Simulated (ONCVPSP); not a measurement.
**gadolinium (Gd): ONCV pseudisation with PBE, scalar-relativistic reference atom.**

The input file (ONCVPSP 4.0.1):

```
# ATOM AND REFERENCE CONFIGURATION
# atsym  z   nc   nv     iexc    psfile
  Gd 64.00    9    6        4      upf
#
#   n    l    f
    1    0    2.00
    2    0    2.00
    2    1    6.00
    3    0    2.00
    3    1    6.00
    3    2   10.00
    4    0    2.00
    4    1    6.00
    4    2   10.00
    4    3    7.00
    5    0    2.00
    5    1    6.00
    5    2    1.00
    6    0    1.00
    6    1    1.00
#
# PSEUDOPOTENTIAL AND OPTIMIZATION
# lmax
    3
#
#   l,   rc,      ep,       ncon, nbas, qcut
    0    2.25    0.00    4    8    5.10
    1    2.15    0.00    3    7    8.20
    2    2.90    0.00    4    7    6.50
    3    1.40    0.00    4    8   12.70
#
# LOCAL POTENTIAL
# lloc, lpopt,  rc(5),   dvloc0
    4    5    1.15    4.00
#
# VANDERBILT-KLEINMAN-BYLANDER PROJECTORs
# l, nproj, debl
    0    2    0.80
    1    2    1.10
    2    2    3.10
    3    3    3.60
#
# MODEL CORE CHARGE
# icmod, fcfact, rcfact
    4    0.30    0.00
#
# LOG DERIVATIVE ANALYSIS
# epsh1, epsh2, depsh
   -3.00    5.00    0.02
#
# OUTPUT GRID
# rlmax, drl
    6.00    0.01
#
# TEST CONFIGURATIONS
# ncnf
    4
# nvcnf
#   n    l    f
    6
    4    3    7.00
    5    0    2.00
    5    1    6.00
    5    2    1.00
    6    0    2.00
    6    1    0.00
#
    6
    4    3    7.00
    5    0    2.00
    5    1    6.00
    5    2    1.00
    6    0    1.00
    6    1    0.00
#
    6
    4    3    7.00
    5    0    2.00
    5    1    6.00
    5    2    1.00
    6    0    0.00
    6    1    0.00
#
    6
    4    3    8.00
    5    0    2.00
    5    1    6.00
    5    2    0.00
    6    0    2.00
    6    1    0.00
#
```

Command:

```bash
oncvpsp.x < Gd.dat > Gd.out
```

Output (shortened: citation, most of the input echo, consistency checks and plot data are left out):

```
[... start of the log left out ...]
   4   3  7.0000   -0.55235424   -0.55225185    1.02D-04
   5   0  2.0000   -2.06090639   -2.06095370   -4.73D-05
   5   1  6.0000   -1.23463532   -1.23464918   -1.39D-05
   5   2  1.0000   -0.30882791   -0.30882934   -1.43D-06
   6   0  1.0000   -0.34088189   -0.34088106    8.30D-07

    Total energies and differences
      AE_ref= -1.12710143D+04  AE_tst= -1.12708755D+04  dif=  1.39D-01
      PS_ref= -1.09091848D+02  PS_tst= -1.08953022D+02  dif=  1.39D-01
      PSP excitation error= -4.15D-05

Test configuration 3

   n   l     f        eae           eps        diff
   1   0  2.0000-1841.83372001
   2   0  2.0000 -304.53364645
   2   1  6.0000 -271.03922720
   3   0  2.0000  -67.90680933
   3   1  6.0000  -57.53232382
   3   2 10.0000  -43.84486862
   4   0  2.0000  -14.08317225
   4   1  6.0000  -10.66389317
   4   2 10.0000   -5.93516214
   4   3  7.0000   -0.82556784   -0.82715716   -1.59D-03
   5   0  2.0000   -2.33421192   -2.33480894   -5.97D-04
   5   1  6.0000   -1.50610298   -1.50597455    1.28D-04
   5   2  1.0000   -0.55777293   -0.55756934    2.04D-04

    Total energies and differences
      AE_ref= -1.12710143D+04  AE_tst= -1.12704308D+04  dif=  5.83D-01
      PS_ref= -1.09091848D+02  PS_tst= -1.08508203D+02  dif=  5.84D-01
      PSP excitation error= -1.98D-04

Test configuration 4

sratom123: lschfb convergence ERROR n,l,iter=   4   3   4
```

The run stopped because the all-electron bound-state solver failed for one shell.

The run took about 13 s on one core of a shared server CPU.
